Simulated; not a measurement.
Isomers

Structures of C2H2OSi, closed shell, relaxed at PBE0-D4/def2-TZVP (vibrations not checked; lower isomers may exist, and structures with a doubtful reference or unclear bonds are left out). Program: an electronic-structure code. Basis: def2-TZVPP. Cores are frozen in the correlated methods. B3LYP uses VWN-RPA correlation.

Problem. Rank them by CCSD(T) energy, lowest first, and give each one's height above the lowest. Links in brackets join atoms within 1.22 times the sum of their covalent radii (1.1 for two metals). (An estimate is asked for; the value comes from the calculation.)
A.
C₂H₂OSi (C#C[SiH]=O)
```
6
angstrom
C 0.0943 0.1508 -1.6953
Si -0.1027 -0.1062 1.2954
C 0.0021 0.0558 -0.4957
O -1.2118 0.4610 2.1566
H 0.1676 0.2399 -2.7561
H 1.0531 -0.8745 1.8032
```
B.
C₂H₂OSi (C1=[Si]=CO1)
```
6
angstrom
C -0.2884 0.2669 -0.9850
Si 1.4518 0.0204 -0.7959
C 0.3679 -0.2619 0.9254
O -0.7792 -0.0223 0.4748
H -1.1314 0.5146 -1.6179
H 0.3793 -0.5177 1.9985
```
C.
C₂H₂OSi (O=C=C=[SiH2])
```
6
angstrom
O 1.6335 -2.3913 0.4142
C 0.9828 -1.4397 0.2514
C 0.2687 -0.3959 0.0741
Si -0.6553 0.9596 -0.1669
H -0.7303 1.6892 -1.4518
H -1.4994 1.5780 0.8789
```
D.
C₂H₂OSi (C=[Si]=C=O)
```
6
angstrom
C -0.5052 0.8332 -0.2181
Si 0.1422 -0.3520 -1.3563
C 0.7418 -1.2316 0.2203
O 1.1239 -1.8006 1.1223
H -1.0346 1.6906 -0.6342
H -0.4681 0.8604 0.8660
```

Solution. By the calculation: A (0.00 kcal/mol), D (14.92 kcal/mol), C (18.08 kcal/mol), B (79.40 kcal/mol). Heights count from the lowest.

Problem. Do PBE-D4, r2SCAN-D4, PBE0-D4, B3LYP-D4, wB97M-V, HF, MP2 give the same order? (A judgement: the text doesn't fix the answer.)

Solution. By the calculation: Lowest first: PBE-D4 A < C < D < B; r2SCAN-D4 A < C < D < B; PBE0-D4 A < C < D < B; B3LYP-D4 A < C < D < B; HF A < C < D < B; MP2 A < C < D < B. The others agree with CCSD(T).

The T1 diagnostic stays at or below 0.022. The restricted Hartree–Fock reference is unstable towards an unrestricted one at one or more of these structures.

For scale, one of the runs: CCSD(T)/def2-TZVPP, 163 basis functions, launched by `dft run in.yaml --threads 2 --pin off --events-out ev --progress --plain --max-ram 4352MiB`. The run took 30 s on 2 CPU threads of an Arm Neoverse V1 (shared host), with 1.2 GiB of host memory at its peak.
